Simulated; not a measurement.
Lr+, configuration [Rn] 5f14 7s2 (the NIST ground configuration). All-electron calculation, scalar-relativistic Kohn-Sham, BLYP, spin-polarised, spherical densities, point nucleus. Program: a radial shooting solver on a logarithmic mesh with Libxc functionals.

Normalised radial functions P(r) = r R(r), r in bohr:

```
   r/bohr * 6s, o 5f, + 7s (the largest magnitude, 1.12, reaches the edge; | marks zero, & curves that meet)
 0.002772                             o+  *
 0.003253                             o+  *
 0.003787                             o+  *
 0.004444                             o+  *
 0.005215                             o+  *
  0.00612                             o+ *
 0.007124                             o+ *
  0.00836                             o+*
 0.009811                             &*
  0.01151                             &
   0.0134                            *&
  0.01573                           *+o
  0.01846                          * +o
  0.02166                         *  +o
  0.02522                        *  + o
  0.02959                       *   + o
  0.03473                        *  + o
  0.04043                         *  +|o
  0.04744                           *+|o
  0.05567                             +*o
  0.06533                             |+ o*
  0.07606                             | + o  *
  0.08925                             |  +  o *
   0.1047                             | +    *o
   0.1229                             |+ *      o
   0.1431                           *+|           o
   0.1679                      *    + |             o
   0.1971                   *      +  |             o
   0.2294                   *      +  |            o
   0.2692                         *  +|         o
   0.3159                             |+  &
   0.3707                          o  |   +       *
   0.4316                   o         |    +         *
   0.5065           o                 |   +       *
   0.5944      o                      |+ *
   0.6975   o                *     +  |
    0.812   o      *           +      |
   0.9529   * o               +       |
    1.118  *     o              +     |
    1.312     *      o              + |
    1.528           *    o            |  +
    1.793                 *  o        |       +
    2.104                      *o     |            +
    2.449                         o*  |              +
    2.874                           o*|               +
    3.373                            o*             +
    3.958                            o*           +
    4.608                             &       +
    5.407                             &    +
    6.345                             &  +
    7.446                             &+
    8.669                             &+
    10.17                             &
```

6s: eigenvalue -78.870 eV, 5 radial nodes at r = 0.0123, 0.0522, 0.135, 0.294, 0.624 bohr, <r> = 1.17 bohr, 90 % of the charge inside 1.66 bohr. 5f: eigenvalue -19.446 eV, 1 radial node at r = 0.350 bohr, <r> = 0.991 bohr, 90 % of the charge inside 1.57 bohr. 7s: eigenvalue -11.452 eV, 6 radial nodes at r = 0.0123, 0.0522, 0.135, 0.293, 0.608, 1.40 bohr, <r> = 3.17 bohr, 90 % of the charge inside 4.60 bohr.

Cost: the calculation behind this needed 0.53 s of wall time on one thread (processor not recorded).
